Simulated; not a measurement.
Candidate structures and what became of them. [CdH3]−. Multiplicity 1 throughout.

Calculation: Hartree-Fock/def2-TZVPD with def2 ECPs, restricted.

```csv
,start,first stationary point,final structure,point group,ΔE (kcal/mol)
A,trigonal planar,minimum,"same bonds, trigonal planar",D3h,0.0
B,T-shaped,minimum,"same bonds, trigonal planar",D3h,0.0
C,"pyramidal, angles summing to 284°",minimum,"same bonds, trigonal planar",D3h,0.0
```

ΔE is the electronic energy of the final structure above the lowest one found. Bonds are judged by distance (1.2 times the sum of covalent radii, 1.32 for bridging hydrogen, 1.5 where pieces are held stiffly; atoms across a flat four-ring of two O, N, S or halogen bridges, and doubly bridged s-block atoms, are not joined). These are local relaxations, not a global search.
